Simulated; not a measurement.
An input meant for CH₂Cl₃Ta⁻, that is Ta(CH2)Cl3 with one electron more (charge -1, doublet; atoms displaced at random, 0.15 Å in each coordinate).

```yaml
crystal:
  periodic: [false, false, false]
  atoms:
    - {symbol: Ta, position_ang: [0.369552, -0.059175, -1.593400]}
    - {symbol: C, position_ang: [0.166882, -0.018207, 1.965951]}
    - {symbol: H, position_ang: [-1.873622, 0.951420, 3.693099]}
    - {symbol: H, position_ang: [1.257140, -0.790639, 3.401793]}
    - {symbol: Cl, position_ang: [4.137114, -0.294535, -2.789891]}
    - {symbol: Cl, position_ang: [-2.321955, 3.978038, -2.846944]}
    - {symbol: Cl, position_ang: [-1.895885, -3.592082, -2.608892]}
basis:
  gaussian: {orbitals: def2-TZVP, fitting: {mean_field: cc-pVTZ-jkfit}}
total_charge: -1
magnetization: {spin_polarized: true, initial_magnetization: 1}
hamiltonian: {xc: {name: B3LYP5}}
output: {forces: true}
```

```sh
$ dft run in.yaml --threads 4 --pin off --events-out ev --progress --plain --max-ram 3916MiB
```

Q: Predict how the program answers.

A: The input was rejected before any iteration.
```
Functional definition: B3LYP5
Error: [file] the basis set cc-pVTZ-JKFIT has no functions for Ta
```

Time and hardware: the run behind this (7 atoms in its input) lasted 0.1 s of wall time on 4 threads of Arm Neoverse V1. The host was shared, and the program was a development build.
